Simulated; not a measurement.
Values are calculated unless marked as measured or tabulated.
Zn II, configuration [Ar] 3d10 4s1 (the NIST ground configuration). Code: a radial shooting solver on a logarithmic mesh with Libxc functionals. Model: Dirac Kohn-Sham, PBEsol, spin-unpolarised, spherical densities, point nucleus; speed of light set to 171.295 atomic units (1.25 times the physical value, a model run).

Normalised radial functions P(r) = r R(r) (large component), r in bohr:

```
   r/bohr * 3s1/2 (the largest magnitude, 1.31, reaches the edge; | marks zero)
 0.002536                             | *
 0.003355                             | *
 0.004439                             |  *
 0.005827                             |   *
  0.00771                             |    *
   0.0102                             |     *
   0.0135                             |      *
  0.01772                             |       *
  0.02344                             |       *
  0.03102                             |       *
  0.04104                             |      *
   0.0543                             |  *
  0.07127                           * |
  0.09431                     *       |
   0.1248                *            |
   0.1651              *              |
   0.2167                   *         |
   0.2867                             |*
   0.3794                             |               *
    0.502                             |                         *
   0.6589                             |                          *
   0.8718                             |                   *
    1.153                             |          *
    1.526                             |   *
    2.003                             |*
    2.651                             *
    3.507                             *
     4.64                             *
    6.091                             *
    8.059                             *
    10.66                             *
```

3s1/2: eigenvalue -136.99 eV, 2 radial nodes at r = 0.0658, 0.279 bohr, <r> = 0.686 bohr, 90 % of the charge inside 1.03 bohr.

Time and hardware: the run behind this took 0.13 s of wall time on one thread of Intel Xeon Platinum 8488C. The host was shared with other jobs.
